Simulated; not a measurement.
A set of 12 reactions (redistribution), with CCSD(T)/CBS values in kJ/mol:

```json
{"reaction": "`[F][GeH2][CH2][GeH3]` + `[F][InH][Cl]` → `[F][InH][GeH3]` + `[F][GeH2][CH2]Cl`", "ΔE": "133.9"}
{"reaction": "`B[Si](O)(F)Cl` + `[SH][InH2]` → `B[SiH](F)Cl` + `[OH][InH][SH]`", "ΔE": "81.0"}
{"reaction": "`CB/C=C/O` + `O=[CH][GaH][F]` → `O/C=C/BF` + `[CH3][GaH][CH]=O`", "ΔE": "-47.3"}
{"reaction": "`CC[SiH2][AlH2]` + `N[SiH2]N[SiH2]O` → `O[SiH2]N[SiH2][AlH2]` + `CC[SiH2]N`", "ΔE": "23.7"}
{"reaction": "`C[O][Al]([F])[Cl]` + `[SiH3]O[CH2][ZnH]` → `C[O][Al]([F])[O][SiH3]` + `Cl[CH2][ZnH]`", "ΔE": "-42.3"}
{"reaction": "`[NH]1[AlH][GeH2]1` + `O[SiH](F)[SiH](Cl)Cl` → `[OH][GeH]1[NH][AlH]1` + `F[SiH2][SiH](Cl)Cl`", "ΔE": "71.0"}
{"reaction": "`[SiH2]` + `C[S][GeH]([F])[F]` → `CS[SiH]` + `[F][GeH2][F]`", "ΔE": "-84.4"}
{"reaction": "`[GaH2][Br]` + `[NH2][Al]([F])[F]` → `[F][GaH2]` + `[NH2][Al]([F])[Br]`", "ΔE": "64.6"}
{"reaction": "`B[Si](O)(F)Cl` + `O[C]1([AlH2])CC1` → `B[C]1([AlH2])CC1` + `O[Si](O)(F)Cl`", "ΔE": "-259.4"}
{"reaction": "`F[SiH2]N[SiH2]Cl` + `C[S][Al]([CH3])[F]` → `C[SiH2]N[SiH2]F` + `C[S][Al]([F])[Cl]`", "ΔE": "-51.9"}
{"reaction": "`C[SiH](O)Cl` + `F[SiH](Cl)[S][GeH3]` → `C[Si@@H](Cl)S[Si@@H](F)Cl` + `[OH][GeH3]`", "ΔE": "68.7"}
{"reaction": "`O[SiH](Cl)[SiH2]F` + `N#CBCl` → `O[SiH2][SiH2]F` + `N#CB(Cl)Cl`", "ΔE": "32.4"}
```

Isolated molecules relaxed with PBE0-D4/def2-TZVP; ΔE leaves out vibrations. CBS: MP2 limit from def2 TZ/QZ plus the TZ coupled-cluster correction, frozen cores. This one scheme is used for every species. Double bonds are as drawn, so ΔE can hold a change between cis and trans. DFT in def2-TZVPP. B3LYP here is the variant with VWN-RPA as its local correlation; programs differ in this. Elements past krypton have def2 core potentials. For Br, Ga, Ge, In outer-core shells are correlated without core-valence functions, which leaves a few kJ/mol of doubt a bond. Scalar relativity is left out up to krypton. One conformer a species, not always the lowest.

(1) Give the mean, mean absolute and largest difference (level minus CCSD(T)/CBS, kJ/mol) for: r2SCAN-D4, PBE0-D4, B3LYP-D4, ωB97M-V, B2PLYP, r2SCAN, PBE0, B3LYP, HF/def2-TZVPP, MP2/def2-TZVPP, CCSD/def2-TZVPP, CCSD(T)/def2-TZVPP, HF/CBS(def2), MP2/CBS(def2). (An estimate is asked.)

The largest T1 diagnostic in the set is 0.016, for `O=[CH][GaH][F]` (customary mark 0.02).

CCSD(T)/CBS is a level of theory with its own doubt, and the functionals carry their triple-zeta basis error, so these figures describe this set and don't rank the functionals.

## Answers

(1) Computed: 
```tsv
level	mean	mean absolute	largest
r2SCAN-D4	-0.3	4.0	-10.9
PBE0-D4	0.6	5.6	14.7
B3LYP-D4	0.7	4.8	13.6
ωB97M-V	1.6	3.4	11.6
B2PLYP	-0.3	2.8	5.0
r2SCAN	-0.4	4.0	-11.5
PBE0	0.4	5.5	16.2
B3LYP	0.3	5.2	16.5
HF/def2-TZVPP	4.7	6.9	19.8
MP2/def2-TZVPP	-1.3	3.6	-14.4
CCSD/def2-TZVPP	1.7	2.7	9.5
CCSD(T)/def2-TZVPP	0.6	2.4	6.5
HF/CBS(def2)	4.5	7.1	19.2
MP2/CBS(def2)	-1.9	3.0	-16.6
```

Wall times of runs on species here (3 to 13 atoms): PBE0-D4/def2-TZVPP single point (47 runs), 0.25 to 15 s each on 2 to 4 threads, plus one NVIDIA H100 GPU for 2 of the runs; B3LYP-D4/def2-TZVPP single point (47 runs), 0.3 to 15 s each on 2 to 4 threads, plus one NVIDIA H100 GPU for 2 of the runs; B97M-V/def2-TZVPP single point (34 runs), 0.65 to 16 s each on 2 to 4 threads; wB97M-V/def2-TZVPP single point (47 runs), 0.85 to 19 s each on 2 to 4 threads, plus one NVIDIA H100 GPU for 2 of the runs; CCSD(T)/def2-TZVPP single point (45 runs), 0.35 s to 4.8 min each on 2 to 4 threads, plus one NVIDIA H100 GPU for 8 of the runs; PBE0-D4/def2-TZVP vibrational analysis (33 runs), 0.9 s to 3.1 min each on 2 to 4 threads. They ran on various AMD EPYC, Arm Neoverse and Intel Xeon processors (where recorded). Some hosts and some GPUs were shared with other jobs. The program was a development build.
